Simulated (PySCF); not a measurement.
A PySCF script (with the pyscf-properties extension) for the NMR shieldings of `C=CC[Si@@H](F)Br`, C$_{3}$H$_{6}$BrFSi, on a GFN2-xTB geometry:

```python
import basis_set_exchange as bse
import numpy as np
from pyscf import gto, dft
from pyscf.prop import nmr

atoms = """
C     2.055342   -0.117804   -0.358430
C     0.979568    0.545916    0.020817
C    -0.147712   -0.054100    0.795908
Si   -1.682199   -0.301354   -0.284110
F    -2.854922   -0.906684    0.631384
Br   -2.443091    1.647216   -0.969472
H     2.840761    0.348223   -0.926978
H     2.199462   -1.156558   -0.107743
H     0.858643    1.587554   -0.247573
H    -0.402296    0.600044    1.635598
H     0.157504   -1.016436    1.210895
H    -1.559862   -1.176702   -1.426324
"""
names = dict.fromkeys(["C", "Si", "F", "Br", "H"], "pcSseg-1")
basis = {el: gto.basis.parse(bse.get_basis(n, elements=[el], fmt="nwchem")) for el, n in names.items()}
mol = gto.M(atom=atoms, basis=basis, charge=0, verbose=0)
mf = dft.RKS(mol, xc="PBE0")
mf.grids.level = 2
mf.grids.alignment = dft.numint.BLKSIZE   # the property module wants whole blocks of grid points
mf.conv_tol = 1e-9
mf.kernel()

calc = nmr.RKS(mf)   # GIAO
C = mf.mo_coeff
Co = C[:, mf.mo_occ > 0]
resp = mf.gen_response(singlet=True, hermi=2)
def vind(x):   # induced exchange potential for any number of trial vectors
    d = np.einsum("pi,xij,qj->xpq", C, 2 * x.reshape(-1, C.shape[1], Co.shape[1]), Co, optimize=True)
    return np.einsum("xpq,pi,qj->xij", resp(d - d.transpose(0, 2, 1)), C, Co, optimize=True).ravel()
mo1, _ = nmr.rhf.solve_mo1(calc, with_cphf=vind)
sigma = calc.kernel(mo1)
for i, s in enumerate(sigma):   # ppm
    print("%2d %-2s %9.2f" % (i, mol.atom_pure_symbol(i), np.trace(s) / 3))
```

**Question.** What does it print?

**Answer.** 
```
 0 C      62.18
 1 C      49.85
 2 C     154.19
 3 Si    328.18
 4 F     325.38
 5 Br   2558.87
 6 H      26.32
 7 H      26.25
 8 H      25.65
 9 H      29.33
10 H      29.47
11 H      26.14
```

These numbers come from an equivalent density-fitted implementation of the same equations, which agrees with the script to about 0.01 ppm for H and up to a few tenths of a ppm for heavy atoms, so last digits may differ.

Relativistic effects, spin–orbit coupling among them, are left out; they matter for Br and for the light atoms bonded to it.

Size and cost of the density-fitted run: 163 basis functions, 51 s wall time on 1 thread of an Arm Neoverse N1, shared host; peak memory 0.71 GiB.
